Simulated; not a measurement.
Neutral terbium, 65 electrons, occupied as [Xe] 4f9 6s2.

Calculated with a radial shooting solver on a logarithmic mesh with Libxc functionals: non-relativistic Kohn-Sham, TPSS, spin-polarised, spherical densities, point nucleus; open shells are filled with parallel spins first (spin-orbit coupling, left out, can overturn this in heavy ions); meta-GGA in the generalised Kohn-Sham scheme; relativity is left out, which matters for an element this heavy.

Energy parts (eV):
| part | energy |
|---|---|
| total | -305577.16 |
| kinetic | 305486.92 |
| electron-nucleus | -725770.81 |
| Hartree | 121398.12 |
| exchange-correlation | -6691.40 |

Orbitals (lengths in bohr, moments of r in powers of bohr; <r^-3> diverges for s and p1/2):
| orbital | occ. | eigenvalue (eV) | <r^2> | <r> | <r^-3> | <1/r> |
|---|---|---|---|---|---|---|
| 1s up | 1 | -48660.18 | 0.0007274 | 0.02333 | - | 64.47 |
| 1s down | 1 | -48660.18 | 0.0007274 | 0.02333 | - | 64.47 |
| 2s up | 1 | -7769.022 | 0.01155 | 0.09922 | - | 15.00 |
| 2s down | 1 | -7768.998 | 0.01155 | 0.09922 | - | 15.00 |
| 2p up | 3 | -7394.400 | 0.008588 | 0.08415 | 9396 | 15.02 |
| 2p down | 3 | -7394.383 | 0.008587 | 0.08415 | 9396 | 15.02 |
| 3s up | 1 | -1715.403 | 0.07446 | 0.2556 | - | 5.673 |
| 3s down | 1 | -1713.421 | 0.07435 | 0.2554 | - | 5.678 |
| 3p up | 3 | -1548.020 | 0.06968 | 0.2455 | 1923 | 5.609 |
| 3p down | 3 | -1546.149 | 0.06957 | 0.2453 | 1927 | 5.614 |
| 3d up | 5 | -1237.302 | 0.05557 | 0.2177 | 329.9 | 5.509 |
| 3d down | 5 | -1235.840 | 0.05545 | 0.2175 | 330.6 | 5.513 |
| 4s up | 1 | -334.3009 | 0.3753 | 0.5770 | - | 2.415 |
| 4s down | 1 | -330.0278 | 0.3756 | 0.5772 | - | 2.413 |
| 4p up | 3 | -268.4196 | 0.3962 | 0.5905 | 421.2 | 2.319 |
| 4p down | 3 | -264.0834 | 0.3966 | 0.5908 | 420.2 | 2.318 |
| 4d up | 5 | -151.1256 | 0.4527 | 0.6248 | 60.99 | 2.112 |
| 4d down | 5 | -146.6968 | 0.4545 | 0.6258 | 60.77 | 2.109 |
| 5s up | 1 | -42.3678 | 2.267 | 1.419 | - | 0.9206 |
| 5s down | 1 | -40.5299 | 2.333 | 1.440 | - | 0.9046 |
| 5p up | 3 | -24.9780 | 2.929 | 1.605 | 53.68 | 0.8083 |
| 5p down | 3 | -23.5570 | 3.044 | 1.635 | 50.51 | 0.7908 |
| 4f up | 7 | -8.2540 | 0.9363 | 0.8394 | 8.962 | 1.576 |
| 4f down | 2 | -4.2460 | 1.095 | 0.8880 | 8.562 | 1.532 |
| 6s up | 1 | -3.5094 | 22.57 | 4.465 | - | 0.2769 |
| 6s down | 1 | -3.3979 | 23.30 | 4.538 | - | 0.2719 |

The highest occupied level is 6s down at -3.398 eV. Spin moment in Bohr magnetons: 5. The spin density at the nucleus is 0.605 e/bohr^3 (1s 0.003, 2s -0.188, 3s -3.848, 4s 0.955, 5s 3.401, 6s 0.283).

Time and hardware: the calculation behind this took 0.22 s of wall time on one thread (processor not recorded).
